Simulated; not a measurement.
# Molecular dynamics of BF2H5OSi

Input file:

```yaml
crystal:
  periodic: [false, false, false]
  atoms:
    - { symbol: B, position_ang: [-0.2385, 0.2022, -0.9572] }
    - { symbol: O, position_ang: [1.231, 1.1431, -0.8252] }
    - { symbol: F, position_ang: [-0.1018, -0.6473, -1.9755] }
    - { symbol: F, position_ang: [-1.2444, 1.0857, -1.0585] }
    - { symbol: H, position_ang: [0.7086, 0.4261, 0.0988] }
    - { symbol: Si, position_ang: [-0.2615, -0.8616, 1.0569] }
    - { symbol: H, position_ang: [0.981, 2.0714, -0.7965] }
    - { symbol: H, position_ang: [0.8232, -1.8159, 1.2815] }
    - { symbol: H, position_ang: [-0.3815, -0.0032, 2.2401] }
    - { symbol: H, position_ang: [-1.5162, -1.6006, 0.9356] }
magnetization:
  spin_polarized: true
basis:
  gaussian: { orbitals: "6-31G" }
hamiltonian:
  xc: pbe
  dispersion: d4
md:
  timestep: 0.5
  n_steps: 99
  ensemble: nve
  temperature: 100.0
  initial_velocities: maxwell_boltzmann
  seed: 102880
```

Command:

```bash
$ dft run input.yaml --threads 1 --pin off --max-ram 2048MiB --backend cpu --events-out ev --progress --plain --runs-dir out
```

It starts from a rough guess of a transition structure, not a stationary point.

Output, in part (step lines, the closing report, with atoms numbered from 0):

```
md step     0: t =     0.00 fs  T =   100.0 K  F+E_penalty+E_count = -16101.61507132 eV  E_kin = 0.103408 eV  conserved = -16101.51166333 eV  (28 SCF iters)
md step     1: t =     0.50 fs  T =   114.8 K  F+E_penalty+E_count = -16101.63074377 eV  E_kin = 0.118693 eV  conserved = -16101.51205107 eV  (25 SCF iters)
md step     2: t =     1.00 fs  T =   136.2 K  F+E_penalty+E_count = -16101.65320490 eV  E_kin = 0.140808 eV  conserved = -16101.51239676 eV  (28 SCF iters)
md step     3: t =     1.50 fs  T =   158.9 K  F+E_penalty+E_count = -16101.67690257 eV  E_kin = 0.164328 eV  conserved = -16101.51257417 eV  (29 SCF iters)
md step     4: t =     2.00 fs  T =   180.1 K  F+E_penalty+E_count = -16101.69877741 eV  E_kin = 0.186204 eV  conserved = -16101.51257309 eV  (30 SCF iters)
md step     5: t =     2.50 fs  T =   199.3 K  F+E_penalty+E_count = -16101.71854485 eV  E_kin = 0.206090 eV  conserved = -16101.51245515 eV  (29 SCF iters)
[... lines left out ...]
Total energy: -16102.07141356 eV, -591.7402100723 hartree
Atom 0 at    -0.566840    -0.092419    -0.762609 Å, force    -0.105646     1.081791    -1.281937 eV/Å
Atom 1 at     1.247627     1.383141    -0.732452 Å, force    -0.530226     2.923462     1.264733 eV/Å
Atom 2 at     0.008942    -0.652667    -1.877644 Å, force     0.207771    -0.739062    -0.684125 eV/Å
Atom 3 at    -1.143962     1.108875    -1.069512 Å, force    -1.613219     0.352719    -0.030833 eV/Å
Atom 4 at     1.558968     0.534322    -0.928048 Å, force     1.573090    -2.710403    -1.237069 eV/Å
Atom 5 at    -0.333817    -0.902904     0.950993 Å, force     0.920709     0.120162     0.474256 eV/Å
Atom 6 at     0.745446     1.779534    -1.478290 Å, force     0.212951    -0.097765    -0.066435 eV/Å
Atom 7 at     0.690502    -1.934009     0.648119 Å, force     0.235418    -0.607132     0.198374 eV/Å
Atom 8 at     0.401064     0.220795     1.593677 Å, force     0.081537     0.152610     0.652494 eV/Å
Atom 9 at    -1.488947    -1.358041     1.679113 Å, force    -0.982386    -0.476384     0.710543 eV/Å
Dipole moment:    -0.022675    -0.204418    -0.064941 e Å
```

The steps, from the saved trajectory:

```csv
time (fs),T (K),potential energy less start (eV),conserved less start (meV/atom)
0.0,100,0.000,0.00
1.5,159,-0.062,-0.09
3.0,218,-0.123,-0.06
4.5,293,-0.200,-0.04
6.0,408,-0.320,-0.08
7.5,528,-0.443,-0.09
9.0,647,-0.566,-0.08
10.5,788,-0.713,-0.07
12.0,945,-0.876,-0.21
13.5,975,-0.908,-0.26
15.0,873,-0.800,-0.07
16.5,868,-0.795,-0.03
18.0,1021,-0.954,-0.15
19.5,1150,-1.089,-0.35
21.0,1069,-1.002,0.03
22.5,1065,-1.000,-0.22
24.0,1011,-0.943,-0.15
25.5,939,-0.868,0.00
27.0,1028,-0.960,-0.07
28.5,1186,-1.126,-0.29
30.0,1168,-1.106,-0.16
31.5,1121,-1.056,-0.02
33.0,1159,-1.098,-0.28
34.5,1055,-0.989,-0.12
36.0,954,-0.883,-0.05
37.5,948,-0.878,-0.13
39.0,929,-0.860,-0.33
40.5,730,-0.651,0.03
42.0,687,-0.608,-0.14
43.5,680,-0.602,-0.26
45.0,531,-0.446,-0.02
46.5,494,-0.407,0.00
48.0,584,-0.503,-0.27
49.5,541,-0.456,-0.07
```

The run went to its last step. The conserved energy stayed within 0.35 meV per atom of its start (net change -0.074 meV per atom), so the integration is sound. The system heated up, since it started high on the potential surface and ran downhill. A run of 0.05 ps of so small a system gives no equilibrium averages. The orbitals stay closed-shell, which can raise the energy where a bond breaks towards radicals; this wasn't checked here. Limits of this set-up: no polarisation functions.

The step under study would form B1–Si6, O2–H5 and break B1–O2, H5–Si6. These pairs go: B1–Si6 2.28 → 1.91 Å, O2–H5 1.28 → 0.93 Å, B1–O2 1.75 → 2.34 Å, H5–Si6 1.88 → 3.03 Å. In the last frame they stand as after the step (other bonds may differ from the relaxed reactants and products). Also parted: B1–H5 1.44 → 2.22 Å. It ends as BF2H3Si + H2O. Pairs count as bonded within 1.25 times the sum of covalent radii (0.12 Å more for H–H).

Last frame:

```xyz
10
Properties=species:S:1:pos:R:3
B -0.567 -0.092 -0.763
O 1.248 1.383 -0.733
F 0.009 -0.653 -1.878
F -1.144 1.109 -1.069
H 1.559 0.534 -0.928
Si -0.334 -0.903 0.951
H 0.745 1.780 -1.478
H 0.691 -1.934 0.648
H 0.401 0.221 1.594
H -1.489 -1.358 1.679
```

Time of the run: 10 min on 1 thread of AMD EPYC 7R43 64-Core Processor (Zen 3), with other jobs on the host, peak memory 0.15 GiB.
